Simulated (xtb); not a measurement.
xtb input (GFN2-xTB):

```bash
xtb mol.xyz --gfn 2 --sp --chrg 1 --uhf 0
```
mol.xyz:
```
4

Si    -0.96272697     0.01639356    -0.05969868
Cl     0.98761079    -0.01681728     0.06124173
H     -1.63462977     1.31893689    -0.08644145
H     -1.67657612    -1.26255284    -0.11888637
```

Output:

```
           -------------------------------------------------
          |                Calculation Setup                |
           -------------------------------------------------

           -------------------------------------------------
          |                 G F N 2 - x T B                 |
           -------------------------------------------------

        Reference                      10.1021/acs.jctc.8b01176
      * Hamiltonian:
        H0-scaling (s, p, d)           1.850000    2.230000    2.230000
        zeta-weighting                 0.500000
      * Dispersion:
        s8                             2.700000
        a1                             0.520000
        a2                             5.000000
        s9                             5.000000
      * Repulsion:
        kExp                           1.500000    1.000000
        rExp                           1.000000
      * Coulomb:
        alpha                          2.000000
        third order                    shell-resolved
        anisotropic                    true
        a3                             3.000000
        a5                             4.000000
        cn-shift                       1.200000
        cn-exp                         4.000000
        max-rad                        5.000000

          ...................................................
          :                      SETUP                      :
          :.................................................:
          :  # basis functions                  22          :
          :  # atomic orbitals                  20          :
          :  # shells                            8          :
          :  # electrons                        12          :
          :  max. iterations                   250          :
          :  Hamiltonian                  GFN2-xTB          :
          :  restarted?                      false          :
          :  GBSA solvation                  false          :
          :  PC potential                    false          :
          :  electronic temp.          300.0000000     K    :
          :  accuracy                    1.0000000          :
          :  -> integral cutoff          0.2500000E+02      :
          :  -> integral neglect         0.1000000E-07      :
          :  -> SCF convergence          0.1000000E-05 Eh   :
          :  -> wf. convergence          0.1000000E-03 e    :
          :  Broyden damping             0.4000000          :
          :  net charge                          1          :
          :  unpaired electrons                  0          :
          ...................................................

 iter      E             dE          RMSdq      gap      omega  full diag
   1     -6.8835023 -0.688350E+01  0.183E+01    4.38       0.0  T
   2     -6.9091899 -0.256876E-01  0.133E+01    3.72       1.0  T
   3     -6.9088039  0.385981E-03  0.361E+00    3.89       1.0  T
   4     -6.9136383 -0.483436E-02  0.140E+00    3.74       1.0  T
   5     -6.9132238  0.414468E-03  0.755E-01    4.11       1.0  T
   6     -6.9143291 -0.110524E-02  0.237E-01    3.89       1.0  T
   7     -6.9143748 -0.457825E-04  0.291E-01    3.98       1.0  T
   8     -6.9144054 -0.306114E-04  0.174E-01    3.89       1.0  T
   9     -6.9144351 -0.296475E-04  0.135E-01    3.89       1.0  T
  10     -6.9144715 -0.363816E-04  0.480E-03    3.93      10.4  T
  11     -6.9144713  0.217295E-06  0.130E-02    3.93       3.9  T
  12     -6.9144715 -0.250574E-06  0.383E-04    3.93     130.5  T
  13     -6.9144715 -0.189644E-10  0.205E-04    3.93     244.1  T

   *** convergence criteria satisfied after 13 iterations ***

         #    Occupation            Energy/Eh            Energy/eV
      -------------------------------------------------------------
         1        2.0000           -1.2746828             -34.6859
         2        2.0000           -0.9438479             -25.6834
         3        2.0000           -0.7028280             -19.1249
         4        2.0000           -0.7001351             -19.0516
         5        2.0000           -0.6826493             -18.5758
         6        2.0000           -0.6649699             -18.0948 (HOMO)
         7                         -0.5206058             -14.1664 (LUMO)
         8                         -0.4512662             -12.2796
         9                         -0.4101567             -11.1609
        10                         -0.3800402             -10.3414
        11                         -0.3583144              -9.7502
       ...                                ...                  ...
        20                          0.5408369              14.7169
      -------------------------------------------------------------
                  HL-Gap            0.1443641 Eh            3.9283 eV
             Fermi-level           -0.5927878 Eh          -16.1306 eV

 SCC (total)                   0 d,  0 h,  0 min,  0.006 sec
 SCC setup                      ...        0 min,  0.000 sec (  2.520%)
 Dispersion                     ...        0 min,  0.000 sec (  1.117%)
 classical contributions        ...        0 min,  0.000 sec (  0.484%)
 integral evaluation            ...        0 min,  0.001 sec ( 15.614%)
 iterations                     ...        0 min,  0.004 sec ( 60.091%)
 molecular gradient             ...        0 min,  0.001 sec ( 17.711%)
 printout                       ...        0 min,  0.000 sec (  2.094%)

         :::::::::::::::::::::::::::::::::::::::::::::::::::::
         ::                     SUMMARY                     ::
         :::::::::::::::::::::::::::::::::::::::::::::::::::::
         :: total energy              -6.884979408976 Eh    ::
         :: gradient norm              0.018942350613 Eh/a0 ::
         :: HOMO-LUMO gap              3.928346247041 eV    ::
         ::.................................................::
         :: SCC energy                -6.914471434861 Eh    ::
         :: -> isotropic ES            0.131308326158 Eh    ::
         :: -> anisotropic ES         -0.015746753084 Eh    ::
         :: -> anisotropic XC         -0.014967244722 Eh    ::
         :: -> dispersion             -0.001325375774 Eh    ::
         :: repulsion energy           0.029492025885 Eh    ::
         :: add. restraining           0.000000000000 Eh    ::
         :: total charge               1.000000000000 e     ::
         :::::::::::::::::::::::::::::::::::::::::::::::::::::

           -------------------------------------------------
          |                Property Printout                |
           -------------------------------------------------

    * Orbital Energies and Occupations

         #    Occupation            Energy/Eh            Energy/eV
      -------------------------------------------------------------
         1        2.0000           -1.2746828             -34.6859
         2        2.0000           -0.9438479             -25.6834
         3        2.0000           -0.7028280             -19.1249
         4        2.0000           -0.7001351             -19.0516
         5        2.0000           -0.6826493             -18.5758
         6        2.0000           -0.6649699             -18.0948 (HOMO)
         7                         -0.5206058             -14.1664 (LUMO)
         8                         -0.4512662             -12.2796
         9                         -0.4101567             -11.1609
        10                         -0.3800402             -10.3414
        11                         -0.3583144              -9.7502
        12                         -0.2880227              -7.8375
        13                         -0.2195962              -5.9755
        14                         -0.2147069              -5.8425
Note: The following floating-point exceptions are signalling: IEEE_UNDERFLOW_FLAG IEEE_DENORMAL
normal termination of xtb
        15                         -0.2137822              -5.8173
        16                         -0.2040160              -5.5516
        17                         -0.1977327              -5.3806
       ...                                ...                  ...
        20                          0.5408369              14.7169
      -------------------------------------------------------------
                  HL-Gap            0.1443641 Eh            3.9283 eV
             Fermi-level           -0.5927878 Eh          -16.1306 eV

     #   Z          covCN         q      C6AA      α(0)
     1  14 Si       2.641     0.573   171.972    28.796
     2  17 Cl       0.806     0.175    94.001    14.832
     3   1 H        0.918     0.126     1.566     1.957
     4   1 H        0.918     0.126     1.566     1.957

 Mol. C6AA /au·bohr⁶  :        625.086991
 Mol. C8AA /au·bohr⁸  :      32428.300944
 Mol. α(0) /au        :         47.541453

Wiberg/Mayer (AO) data.
largest (>0.10) Wiberg bond orders for each atom

 ---------------------------------------------------------------------------
     #   Z sym  total        # sym  WBO       # sym  WBO       # sym  WBO
 ---------------------------------------------------------------------------
     1  14 Si   3.464 --     2 Cl   1.708     3 H    0.878     4 H    0.878
     2  17 Cl   1.806 --     1 Si   1.708
     3   1 H    0.984 --     1 Si   0.878
     4   1 H    0.984 --     1 Si   0.878
 ---------------------------------------------------------------------------

Topologies differ in total number of bonds
Writing topology from bond orders to xtbtopo.mol

molecular dipole:
                 x           y           z       tot (Debye)
 q only:       -1.505       0.026      -0.093
   full:       -1.221       0.021      -0.076       3.110
molecular quadrupole (traceless):
                xx          xy          yy          xz          yz          zz
 q only:        4.214      -0.090      -0.995       0.463       0.020      -3.219
  q+dip:        5.710      -0.110      -0.536       0.678       0.047      -5.174
   full:        3.933      -0.103      -2.107       0.358      -0.009      -1.826

           -------------------------------------------------
          | TOTAL ENERGY               -6.884979408976 Eh   |
          | GRADIENT NORM               0.018942350613 Eh/α |
          | HOMO-LUMO GAP               3.928346247041 eV   |
           -------------------------------------------------

------------------------------------------------------------------------
------------------------------------------------------------------------
 total:
 SCF:
```
